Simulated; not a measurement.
`CC[Se]C=N` → `C=CC(N)[SeH]`  (isomerisation)

Gas-phase electronic energies from the program, PBE0-D4/def2-TZVP geometries. CCSD(T)/CBS adds triple-zeta CCSD(T) − MP2 to the extrapolated MP2 energy (def2 sets, frozen cores). Functionals use def2-TZVPP. B3LYP here is the variant with VWN-RPA as its local correlation; programs differ in this. For Se outer-core shells are correlated without core-valence functions, which leaves a few kJ/mol of doubt a bond. Scalar relativity is left out up to krypton. One conformer a species, not always the lowest.

`CC[Se]C=N`:

```xyz
12

C    -0.454   -0.941   -1.385
C     0.821   -0.640   -0.629
Se    0.927    1.195    0.034
C    -0.203    0.963    1.556
N    -0.615    1.839    2.358
H    -0.446   -1.973   -1.748
H    -1.333   -0.815   -0.749
H    -0.569   -0.278   -2.244
H     1.703   -0.755   -1.260
H     0.954   -1.293    0.235
H    -0.484   -0.082    1.713
H    -0.301    2.780    2.121
```

`C=CC(N)[SeH]`:

Cartesian coordinates in Å:
```
C 1.393 -1.408 -0.221
C 0.190 -0.864 -0.095
C -0.046 0.573 0.203
N -0.936 1.150 -0.775
Se -0.844 0.796 1.998
H 2.296 -0.819 -0.095
H 1.518 -2.461 -0.440
H -0.708 -1.461 -0.231
H 0.920 1.086 0.318
H -0.525 1.092 -1.701
H -1.132 2.119 -0.562
H -2.125 0.197 1.601
```

Problem. Is it downhill or uphill in electronic energy at CCSD(T)/CBS, and by how much? (An estimate is asked.)

Solution. The calculation gave: Uphill: ΔE = +26.7 kJ/mol.

Problem. What do these levels give: ωB97X-V, B3LYP, CCSD(T)/def2-TZVPP, MP2/def2-QZVPP, SCS-MP2/def2-QZVPP, HF/CBS(def2)? (An estimate is asked.)

Solution. Computed: ωB97X-V 30.8, B3LYP 36.2, CCSD(T)/def2-TZVPP 30.4, MP2/def2-QZVPP 29.4, SCS-MP2/def2-QZVPP 30.4, HF/CBS(def2) 22.7 kJ/mol.

Largest T1 diagnostic among the species: 0.012.

In def2-TZVPP, CCSD(T) changes the Hartree–Fock value by +7.5 kJ/mol (the triples alone add +2.9 kJ/mol) and MP2 changes it by +8.8 kJ/mol. From PBE to PBE0 (25 % exact exchange), in def2-TZVPP and without D4, ΔE moves by −9.1 kJ/mol.

Wall times of runs on species here (12 atoms): PBE0-D4/def2-TZVPP single point (2 runs), 1.4 to 3.1 s each; wB97X-V/def2-TZVPP single point (2 runs), 3.4 to 8 s each; MP2/def2-QZVPP single point (2 runs), 18 to 27 s each; PBE0-D4/def2-TZVP relaxation (2 runs), 19 to 30 s each; CCSD(T)/def2-TZVPP single point (2 runs), 1.8 to 4.8 min each. They ran on 4 threads of AMD EPYC 9B45 or Arm Neoverse V2. The hosts were shared, and the program was a development build.
